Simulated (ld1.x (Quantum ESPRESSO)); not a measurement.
**polonium: what ld1.x (Quantum ESPRESSO) 7.5 does with a changed input**

Command:

```bash
ld1.x < Po.in > Po.out
```

Input:

```
&input
   title='Po', zed=84., rel=1, dft='PZ', iswitch=3,
   config='[Xe] 4f14 5d10 6s2 6p3.5',
   nld=3, rlderiv=1.95, eminld=-15.0, emaxld=5.0, deld=0.04
 /
 &inputp
   pseudotype=3, zval=4.0, tm=.true., lloc=-1, rcloc=1.55,
   nlcc=.false.,
   which_augfun='PSQ', rmatch_augfun=0.80,
   file_pseudopw='Po.UPF', file_wfcaegen='ae.wfc', file_wfcncgen='nc.wfc', file_beta='beta', file_chi='chi', file_wfcusgen='us.wfc'
 /
6
5S  1  0   2.00   0.00  1.05  1.15  0.0
6S  2  0   2.00   0.00  1.05  1.15  0.0
5P  2  1   6.00   0.00  1.30  1.80  0.0
6P  3  1   3.50   0.00  1.30  1.80  0.0
5D  3  2  10.00   0.00  1.00  1.35  0.0
5D  3  2   0.00  -1.75  1.00  1.35  0.0
 &test
   configts(1)='5s2 5p6 5d10 6s2 6p3.5'
 /
```

Output:

```
Program LD1 v.7.5

 %%%%%%%%%%%%%%%%%%%%%%%%%%%%%%%%%%%%%%%%%%%%%%%%%%%%%%%%%%%%%%%%%%%%%%%%%%%%%%
     Error in routine ld1_readin (1):
     supplied (  4.00) and calculated ( 24.00) valence charge do not match
 %%%%%%%%%%%%%%%%%%%%%%%%%%%%%%%%%%%%%%%%%%%%%%%%%%%%%%%%%%%%%%%%%%%%%%%%%%%%%%

     stopping ...
```

This input was made by a single change from one that runs to its end. What was changed?

The change: valence charge typed as zval=4.0. The program refuses the input: "ld1_readin: supplied (  4.00) and calculated ( 24.00) valence charge do not match".
